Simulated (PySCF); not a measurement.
Can point charges reproduce the dipole moment of `C[Si](C)(C)[O][GeH2][GeH3]`?

Coordinates (PBE0-D3(BJ)/def2-SVP, Å) and charges (e) from the PBE0/pcSseg-1 density (PySCF):

| atom | x | y | z | Mulliken | IAO | Hirshfeld | ESP-fitted |
| --- | --- | --- | --- | --- | --- | --- | --- |
| C1 | -0.663 | -1.014 | -1.513 | -0.6611 | -0.7409 | -0.2228 | -0.7421 |
| Si2 | -1.033 | -0.175 | 0.127 | +1.0972 | +1.2899 | +0.4397 | +1.2227 |
| C3 | -0.940 | 1.690 | -0.068 | -0.6519 | -0.7378 | -0.2220 | -0.7677 |
| C4 | -2.712 | -0.687 | 0.772 | -0.6349 | -0.7330 | -0.2183 | -0.8162 |
| O5 | 0.088 | -0.663 | 1.270 | -0.8488 | -0.8393 | -0.3324 | -0.5976 |
| Ge6 | 1.843 | -0.943 | 1.260 | +0.4967 | +0.6216 | +0.3294 | +0.3693 |
| Ge7 | 2.984 | 0.912 | 0.186 | -0.1017 | +0.1557 | +0.1995 | -0.0263 |
| H8 | -1.404 | -0.732 | -2.277 | +0.1393 | +0.1524 | +0.0413 | +0.1521 |
| H9 | -0.685 | -2.111 | -1.409 | +0.1405 | +0.1516 | +0.0402 | +0.1621 |
| H10 | 0.331 | -0.730 | -1.896 | +0.1404 | +0.1458 | +0.0337 | +0.1519 |
| H11 | -1.735 | 2.059 | -0.735 | +0.1359 | +0.1510 | +0.0406 | +0.1599 |
| H12 | 0.024 | 2.008 | -0.494 | +0.1501 | +0.1447 | +0.0326 | +0.1633 |
| H13 | -1.057 | 2.186 | 0.908 | +0.1419 | +0.1535 | +0.0412 | +0.1670 |
| H14 | -2.914 | -0.215 | 1.746 | +0.1423 | +0.1549 | +0.0433 | +0.1791 |
| H15 | -2.760 | -1.778 | 0.909 | +0.1406 | +0.1539 | +0.0426 | +0.1790 |
| H16 | -3.513 | -0.392 | 0.076 | +0.1351 | +0.1487 | +0.0402 | +0.1728 |
| H17 | 2.251 | -1.077 | 2.739 | +0.0023 | -0.0821 | -0.0644 | -0.0395 |
| H18 | 2.122 | -2.269 | 0.518 | -0.0086 | -0.0981 | -0.0704 | -0.0645 |
| H19 | 2.552 | 1.027 | -1.288 | +0.0072 | -0.0685 | -0.0641 | -0.0109 |
| H20 | 4.509 | 0.696 | 0.232 | +0.0187 | -0.0625 | -0.0665 | -0.0121 |
| H21 | 2.649 | 2.234 | 0.900 | +0.0186 | -0.0616 | -0.0635 | -0.0022 |

Form Σ q r in debye for every column and set it beside the full dipole.

The full density gives (0.23, 0.12, -0.72) D, 0.76 D in size; dipole vectors point from the negative to the positive end.

| scheme | μx | μy | μz | size (D) | share of the full size (%) | angle to the full dipole (°) |
| --- | --- | --- | --- | --- | --- | --- |
| Mulliken | 1.97 | -0.24 | -0.98 | 2.22 | 290 | 48 |
| IAO | 1.32 | -0.06 | -0.97 | 1.64 | 214 | 38 |
| Hirshfeld | 0.81 | -0.05 | -0.19 | 0.83 | 109 | 61 |
| ESP-fitted | 0.25 | 0.11 | -0.73 | 0.78 | 102 | 1 |

Which set comes closest?

Length of the difference vector: ESP-fitted 0.03 D, Hirshfeld 0.81 D, IAO 1.13 D, Mulliken 1.80 D. Closest: ESP-fitted. The schemes that divide the density aren't constrained to reproduce the dipole.

What is left for the Hirshfeld atoms' own dipoles?

The shares of the density sum to the whole, so what Σ q r misses lies in dipoles about the nuclei. The atomic dipoles sum to (0.23, 0.12, -0.72) − (0.81, -0.05, -0.19) = (-0.58, 0.17, -0.53) D, 0.81 D in size.

With the origin at the mean of the coordinates, (-0.003, 0.001, 0.093) Å, which are the largest single terms, by size, of the IAO dipole along the direction of the full one?

C4 +5.47, O5 +4.77, C1 -4.12, Si2 -2.27, Ge6 -2.08 D; all 21 atoms together +1.29 D. The single terms depend on the origin, their sum doesn't.

Give the size of the full dipole in other units.

0.76 D = 0.301 au = 0.159 e·Å = 2.55 × 10⁻³⁰ C·m.

The structure is a single PBE0-D3(BJ)/def2-SVP conformer in the gas phase; no vibrational or solvent corrections. The calculation is non-relativistic, for germanium too.

The run behind these numbers computed NMR shieldings as well. Time: 49 s; peak memory 1.4 GiB. Hardware: one thread, Arm Neoverse V2 (aarch64), on a shared host.

The values belong to the conformer `[CH3:1][Si:2]([CH3:3])([CH3:4])[O:5][GeH2:6][GeH3:7]`: C1–Si2–O5–Ge6 41°, Si2–O5–Ge6–Ge7 47°.
